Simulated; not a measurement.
System: C2H3N, charge 0, singlet. C2H3N (SMILES [C-]#[N+]C).
B3LYP-D3(BJ)/def2-TZVP minimum from the program:
```
C
H 1 1.0897
H 1 1.0897 2 109.15
H 1 1.0897 2 109.15 3 119.22
N 1 1.4180 2 109.79 3 -120.39
C 5 1.1645 3 150.15 1 180.00
```
Charge 0, spin multiplicity 1.

Total energies in hartree. Open shells are spin-unrestricted; no spin-orbit coupling. Cores are frozen in correlated methods. No relativity. For partners of very few electrons the exact lower level stands in for a higher one.

```tsv
species	HF/cc-pVTZ	CCSD(T)/cc-pVTZ	HF/cc-pVQZ	CCSD(T)/cc-pVQZ	CCSDT(Q)/cc-pVTZ
1: C2H3N (SMILES [C-]#[N+]C)	-131.94224	-132.48885	-131.95127	-132.52698	-132.49053
2: C (triplet)	-37.69157	-37.78076	-37.69331	-37.78654	-37.78126
3: N (quartet)	-54.40069	-54.51471	-54.40372	-54.52482	-54.51507
4: H (doublet)	-0.49981	-0.49981	-0.49995	-0.49995	-0.49981
```

Q: Work out the enthalpy of formation at 298 K (by atomisation, with harmonic B3LYP-D3(BJ) thermal terms and the atoms' measured values of the G2/97 table; no spin-orbit terms) in kJ/mol: take Hartree-Fock from cc-pVQZ, extrapolate the CCSD(T) correlation energy as X^-3 (X = 3, 4), and add CCSDT(Q) - CCSD(T) in cc-pVTZ. The further terms named in the bracket sum to +1.01049 hartree. 1 hartree = 2625.5 kJ/mol.

A: 
Species 1: correlation (64·(-0.57571) - 27·(-0.54661))/37 = -0.59695; step -0.00168; E1 = -131.95127 + (-0.59695) + (-0.00168) = -132.54990
Species 2: correlation (64·(-0.09323) - 27·(-0.08919))/37 = -0.09618; step -0.00050; E2 = -37.69331 + (-0.09618) + (-0.00050) = -37.78999
Species 3: correlation (64·(-0.12110) - 27·(-0.11402))/37 = -0.12627; step -0.00036; E3 = -54.40372 + (-0.12627) + (-0.00036) = -54.53035
Species 4: correlation (64·(0.00000) - 27·(0.00000))/37 = 0.00000; step +0.00000; E4 = -0.49995 + (0.00000) + (+0.00000) = -0.49995
+1·E1 -2·E2 -1·E3 -3·E4 +1.01049 = 0.07077 hartree = 185.8 kJ/mol. Measured: 39.1 kcal/mol, 163.5 kJ/mol (CRC Handbook, as tabulated in the package chemicals); atomic spin-orbit terms, which the calculations lack, would raise the computed values. The composite differs from it by +22.3 kJ/mol; core, relativistic and spin-orbit terms are not in it. So large a gap may also come from a fault of the table, which was not checked at its source.
